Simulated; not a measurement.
Values are calculated unless marked as measured or tabulated.
All-electron atom: Pt I in [Xe] 4f14 5d9 6s1 (the NIST ground configuration). Level of theory: scalar-relativistic Kohn-Sham, B86b exchange with PBE correlation, spin-polarised, spherical densities, finite nucleus; open shells are filled with parallel spins first (spin-orbit coupling, left out, can overturn this in heavy ions); Fermi nuclear charge, rms radius 5.427 fm (a radial shooting solver on a logarithmic mesh with Libxc functionals).

Radial electron density D(r) = 4 pi r^2 rho(r):

| r (bohr) | D(r) (e/bohr) | spin D(r) |
|---|---|---|
| 0.0006412 | 4.973 | 0.000261 |
| 0.0007524 | 6.364 | 0.000334 |
| 0.000883 | 8.117 | 0.000424 |
| 0.001045 | 10.44 | 0.000543 |
| 0.001226 | 13.20 | 0.000684 |
| 0.001438 | 16.61 | 0.000856 |
| 0.001688 | 20.78 | 0.00106 |
| 0.001981 | 25.82 | 0.00131 |
| 0.002343 | 32.14 | 0.00161 |
| 0.00275 | 39.22 | 0.00193 |
| 0.003227 | 47.32 | 0.00229 |
| 0.003787 | 56.36 | 0.00266 |
| 0.004444 | 66.12 | 0.00302 |
| 0.005257 | 76.72 | 0.00335 |
| 0.006169 | 86.55 | 0.00355 |
| 0.007239 | 95.38 | 0.00360 |
| 0.008496 | 102.4 | 0.00341 |
| 0.01005 | 106.8 | 0.00291 |
| 0.01179 | 107.9 | 0.00215 |
| 0.01384 | 105.8 | 0.00118 |
| 0.01624 | 101.7 | 0.000209 |
| 0.01906 | 97.42 | -0.000422 |
| 0.02255 | 95.61 | -0.000212 |
| 0.02646 | 99.01 | 0.00132 |
| 0.03105 | 108.5 | 0.00449 |
| 0.03644 | 122.6 | 0.00928 |
| 0.04276 | 136.9 | 0.0153 |
| 0.05058 | 145.4 | 0.0223 |
| 0.05936 | 143.0 | 0.0298 |
| 0.06965 | 131.5 | 0.0388 |
| 0.08174 | 118.3 | 0.0505 |
| 0.09592 | 113.0 | 0.0635 |
| 0.1135 | 120.4 | 0.0713 |
| 0.1332 | 132.1 | 0.0624 |
| 0.1563 | 133.7 | 0.0339 |
| 0.1834 | 117.6 | 0.00173 |
| 0.2152 | 91.91 | -0.000929 |
| 0.2546 | 74.14 | 0.0506 |
| 0.2987 | 75.37 | 0.124 |
| 0.3506 | 84.69 | 0.157 |
| 0.4114 | 85.37 | 0.112 |
| 0.4828 | 71.31 | 0.0348 |
| 0.5711 | 49.50 | 0.0188 |
| 0.6702 | 33.16 | 0.117 |
| 0.7865 | 24.64 | 0.290 |
| 0.9229 | 20.74 | 0.466 |
| 1.083 | 17.49 | 0.600 |
| 1.281 | 13.34 | 0.699 |
| 1.503 | 9.379 | 0.767 |
| 1.764 | 6.200 | 0.801 |
| 2.07 | 3.968 | 0.775 |
| 2.449 | 2.411 | 0.668 |
| 2.874 | 1.428 | 0.510 |
| 3.373 | 0.7800 | 0.336 |
| 3.958 | 0.3818 | 0.190 |
| 4.645 | 0.1635 | 0.0908 |
| 5.495 | 0.05645 | 0.0343 |
| 6.448 | 0.01679 | 0.0109 |
| 7.567 | 0.003948 | 0.00268 |
| 8.88 | 0.0007034 | 0.000491 |

D(r) has 4 maxima, at r = 0.0114, 0.0531, 0.147, 0.383 bohr, and minima at 0.0222, 0.0952, 0.271 bohr, inside which lie 1.89, 11.07, 29.98 electrons.

Cost: the run behind this took 0.45 s of wall time on one thread of Arm Neoverse N1. The host was shared, so the time is rough.
